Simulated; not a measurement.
An input meant for the cluster SnF₂⁻ (charge -1, doublet).

```yaml
crystal:
  periodic: [false, false, false]
  atoms:
    - {symbol: Sn, position_ang: [0.273435, -0.217214, -0.846877]}
    - {symbol: F, position_ang: [-1.046980, -1.095259, 0.438314]}
    - {symbol: F, position_ang: [0.773545, 1.312473, 0.408563]}
basis:
  gaussian: {orbitals: def2-mTZVP, final_grid: {core_spheres: 1, valence_spheres: 1, degree: 5}}
total_charge: -1
magnetization: {spin_polarized: true, initial_magnetization: 1}
hamiltonian: {xc: {name: r2SCAN}}
scf: {lower_state_search: off}
```

```sh
$ dft run in.yaml --threads 4 --pin off --events-out ev --progress --plain --max-ram 3916MiB
```

Output, abridged:

```
Functional definition: r2SCAN
663 factors; their error is unknown
mean field evaluation 1: about -11269.4535 eV, gradient 2.0e1 eV
mean field evaluation 2: about -11266.1827 eV, gradient 3.9e1 eV
mean field evaluation 4: about -11270.8862 eV, gradient 8.2e-1 eV
mean field evaluation 8: about -11266.3198 eV, gradient 3.6e1 eV
mean field evaluation 16: about -11274.2066 eV, gradient 5.8e-1 eV
mean field evaluation 32: about -11274.3164 eV, gradient 2.4e-2 eV
mean field evaluation 64: about -11274.3119 eV, gradient 5.1e-6 eV
mean field -11274.31191061 eV, -414.3233207119 hartree, gradient 5.0e-6 eV, S^2 0.756047; 0 other end points of the search recorded, 0 dependent functions left out
reference -11274.31194259 eV, -414.3233218870 hartree; 21, 20 occupied and 53, 54 virtual orbitals, 663 factors
Total energy: -11274.31194259 eV, -414.3233218870 hartree
Checks for a lower state left out: stability, starts, cluster_reference, orbital_swaps, neighbouring_geometries, increment
```

In this input the integration grid is far too coarse. Self-consistency was reached. The result belongs to that input, not to the species as meant.

In the def2 sets Sn takes a core potential; there is no spin–orbit coupling. The highest occupied level of an anion often lies above zero with these methods, and sets without diffuse functions describe the outer electron poorly.

Time and hardware: the run behind this (3 atoms in its input) took 1.1 s (wall time) on 4 threads of Arm Neoverse V2. The host was shared with other jobs. The program was a development build.
